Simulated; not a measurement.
Problem. Neutral einsteinium: order these configurations by energy. All-electron calculation, scalar-relativistic Kohn-Sham, BLYP, spin-polarised, spherical densities, finite nucleus; Fermi nuclear charge, rms radius of each element as measured or else 0.836 A^(1/3) + 0.57 fm. Program: a radial shooting solver on a logarithmic mesh with Libxc functionals. Open shells are filled with parallel spins first. [Rn] 5f10 6d1 7s2; [Rn] 5f10 7s2 7p1; [Rn] 5f11 6d1 7s1; [Rn] 5f11 7s1 7p1; [Rn] 5f11 7s2.

Solution. From the lowest, in eV above it: [Rn] 5f11 7s2 0.000; [Rn] 5f11 6d1 7s1 2.925; [Rn] 5f11 7s1 7p1 2.989; [Rn] 5f10 6d1 7s2 4.207; [Rn] 5f10 7s2 7p1 5.419.

Time and hardware: 5 timed runs behind this took 0.3 to 3.1 s of wall time each (median 0.32 s), on one thread (processor not recorded).
